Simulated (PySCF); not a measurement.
Choosing a molecule for a target property.

Each SMILES stands for a single optimised conformer of the isolated species, non-relativistic unless stated. Electronic properties by PySCF.

Dipoles, sizes and rotational constants follow the conformer. The torsions of the flexible species, by atom-mapped SMILES:
- `[CH2:1]=[CH:2][C@@H:3]([CH:4]=[O:5])[O:6][SiH2:7][C:8]#[N:9]`: C1–C2–C3–C4 -116°, C2–C3–C4–O5 115°, C2–C3–O6–Si7 -108°, C3–O6–Si7–C8 -73°
- `[SiH3:1][CH2:2][CH:3]1[CH2:4][NH2+:5][CH2:6]1`: Si1–C2–C3–C4 -71°
- `[N:1]#[C:2][C@H:3]1[CH2:4][Si@H:5]([C:6](=[O:7])[OH:8])[CH2:9]1`: C4–Si5–C6–O7 136°, H–O8–C6–Si5 180°
- `[SiH3:1][CH2:2][CH2:3][SiH3:4]`: Si1–C2–C3–Si4 -179°
- `[O:1]=[C:2]=[CH:3][C:4]([F:5])=[C:6]([F:7])[F:8]`: C2–C3–C4–F5 0°
- `[CH3:1][S:2][CH2:3]/[P:4]=[C:5](\[CH3:6])[F:7]`: C1–S2–C3–P4 -64°, S2–C3–P4–C5 -74°
- `[CH3:1][c:2]1[cH:3][o:4][cH:5][n+:6]1[CH:7]=[O:8]`: C5–N6–C7–O8 0°

(1) Wanted: smallest rotational constant between 1.3 GHz and 2 GHz (GFN2-xTB) and lowest singlet excitation above 4 eV (TDDFT CAM-B3LYP/def2-SVPD), at GFN2-xTB geometries. Which candidate meets both?
A. `O=C=CC(=C(F)F)F`
B. `N#C[C@H]1C[Si@H](C(=O)O)C1`
C. `F[PH2](F)F`
D. `[SiH3]CC1C[NH2+]C1`
E. `[SiH3]CC[SiH3]`
F. `C=C[C@@H](C=O)O[SiH2]C#N`

(2) Wanted: dipole moment between 1 D and 4 D (CAM-B3LYP/def2-SVPD) and HOMO energy above -9.4 eV (CAM-B3LYP/def2-SVPD), at GFN2-xTB geometries. Which candidate meets both?
A. `[SiH3]CC[SiH3]`
B. `O=C=CC(F)=C(F)F`
C. `F[PH2](F)F`
D. `C=C[C@@H](C=O)O[SiH2]C#N`

(3) Wanted: lowest triplet excitation (Tamm–Dancoff) between 7 eV and 7.6 eV (TDA CAM-B3LYP/def2-SVPD) and electronic spatial extent ⟨r²⟩ about the centre of nuclear charge below 1400 bohr² (CAM-B3LYP/def2-SVPD), at GFN2-xTB geometries. Which candidate meets both?
A. `N#C[C@H]1C[Si@H](C(=O)O)C1`
B. `F[PH2](F)F`
C. `C(C1C[NH2+]C1)[SiH3]`
D. `CSC/P=C(\C)F`
E. `O=C=CC(F)=C(F)F`
F. `[SiH3]CC[SiH3]`
G. `C=C[C@@H](C=O)O[SiH2]C#N`

(4) Wanted: HOMO–LUMO gap between 7.7 eV and 10 eV (CAM-B3LYP/def2-SVPD) and static isotropic polarisability above 86 au (CAM-B3LYP/def2-SVPD), at GFN2-xTB geometries. Which candidate meets both?
A. `C1C(C[NH2+]1)C[SiH3]`
B. `C(=C)[C@@H](C=O)O[SiH2]C#N`
C. `O=C=CC(F)=C(F)F`
D. `CSC/P=C(\C)F`
E. `Cc1coc[n+]1C=O`
F. `F[PH2](F)F`
G. `[SiH3]CC[SiH3]`

Results:

(1) E. Computed values:
```
                   species  smallest rotational constant  lowest singlet excitation
N#C[C@H]1C[Si@H](C(=O)O)C1                     0.663 GHz                    4.81 eV
  C=C[C@@H](C=O)O[SiH2]C#N                     0.797 GHz                    4.50 eV
           O=C=CC(=C(F)F)F                     0.909 GHz                    3.30 eV
        [SiH3]CC1C[NH2+]C1                     1.253 GHz                    7.41 eV
            [SiH3]CC[SiH3]                     1.364 GHz                    7.23 eV
                F[PH2](F)F                     3.543 GHz                    8.31 eV
```

(2) B. Computed values:
```
                 species  dipole moment  HOMO energy
          [SiH3]CC[SiH3]         0.00 D     -9.24 eV
         O=C=CC(F)=C(F)F         1.58 D     -8.03 eV
              F[PH2](F)F         1.74 D    -12.19 eV
C=C[C@@H](C=O)O[SiH2]C#N         5.96 D     -9.49 eV
```

(3) C. Computed values:
| species | lowest triplet excitation (Tamm–Dancoff) | electronic spatial extent ⟨r²⟩ about the centre of nuclear charge |
| --- | --- | --- |
| CSC/P=C(\C)F | 2.47 eV | 1306 bohr² |
| O=C=CC(F)=C(F)F | 2.99 eV | 1075 bohr² |
| C=C[C@@H](C=O)O[SiH2]C#N | 3.91 eV | 1453 bohr² |
| N#C[C@H]1C[Si@H](C(=O)O)C1 | 4.18 eV | 1673 bohr² |
| [SiH3]CC[SiH3] | 6.92 eV | 899 bohr² |
| C(C1C[NH2+]C1)[SiH3] | 7.32 eV | 964 bohr² |
| F[PH2](F)F | 7.79 eV | 323 bohr² |

(4) B. Computed values:
| species | HOMO–LUMO gap | static isotropic polarisability |
| --- | --- | --- |
| CSC/P=C(\C)F | 7.21 eV | 97.0 au |
| O=C=CC(F)=C(F)F | 7.42 eV | 56.6 au |
| Cc1coc[n+]1C=O | 8.02 eV | 62.8 au |
| C(=C)[C@@H](C=O)O[SiH2]C#N | 8.82 eV | 90.3 au |
| C1C(C[NH2+]1)C[SiH3] | 9.84 eV | 74.6 au |
| [SiH3]CC[SiH3] | 10.21 eV | 81.0 au |
| F[PH2](F)F | 12.41 eV | 27.2 au |

Run times: 8 timed runs behind this (TDDFT CAM-B3LYP/def2-SVPD; inputs of 6 to 18 atoms) needed 20 s to 2.5 min of wall time each (median 86 s), on one thread of Arm Neoverse N1 or Arm Neoverse V1 (where recorded). Some hosts were shared, so the times are rough.
